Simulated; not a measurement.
Reaction (ligand exchange at the Hf–S bond): `C[S][Hf]([F])([F])[F]` + HBr → `[F][Hf]([F])([F])[Br]` + CH₃SH

Gas-phase electronic energies from the program, PBE0-D4/def2-TZVP geometries. CBS: MP2 limit from def2 TZ/QZ plus the TZ coupled-cluster correction, frozen cores. This one scheme is used for every species. Elements past krypton have def2 core potentials. For Br, Hf outer-core shells are correlated without core-valence functions, which leaves a few kJ/mol of doubt a bond. Scalar relativity is left out up to krypton. Each species was taken in one conformer, which may not be the lowest. Close contacts that the SMILES don't draw, and that count in the energies: H···Hf 2.70 Å in `C[S][Hf]([F])([F])[F]`.

| species | SCS-MP2/def2-TZVPP energy (Eh) |
| --- | --- |
| `C[S][Hf]([F])([F])[F]` | -784.80125 |
| HBr | -2573.27456 |
| `[F][Hf]([F])([F])[Br]` | -2919.98331 |
| CH₃SH | -438.12094 |

Task: Work out ΔE.

Result: ΔE = (-2919.98331) + (-438.12094) − (-784.80125) − (-2573.27456) = -0.02844 Eh = -74.7 kJ/mol. CCSD(T)/CBS gives -72.8 kJ/mol.

Largest T1 diagnostic among the species: 0.016.

From PBE to PBE0 (25 % exact exchange), in def2-TZVPP and without D4, ΔE moves by −4.7 kJ/mol. The D4 term adds +5.1 kJ/mol with B3LYP and +2.9 kJ/mol with PBE0; it sums over pairs of atoms, weighted by their polarisabilities, and B3LYP, whose exchange is more repulsive, gets the larger term.

B3LYP here is the variant with VWN-RPA as its local correlation; programs differ in this.

Wall-clock times of runs on species here (2 to 9 atoms): PBE0-D4/def2-TZVPP single point (4 runs), 0.35 to 6 s each on 2 to 4 threads; PBE0-D4/def2-TZVP relaxation (4 runs), 2.5 to 92 s each on 2 to 4 threads, plus one NVIDIA H100 GPU for one of the runs. They ran on various AMD EPYC, Arm Neoverse and Intel Xeon processors (where recorded). Some hosts and some GPUs were shared, so the times are rough. The program was a development build.
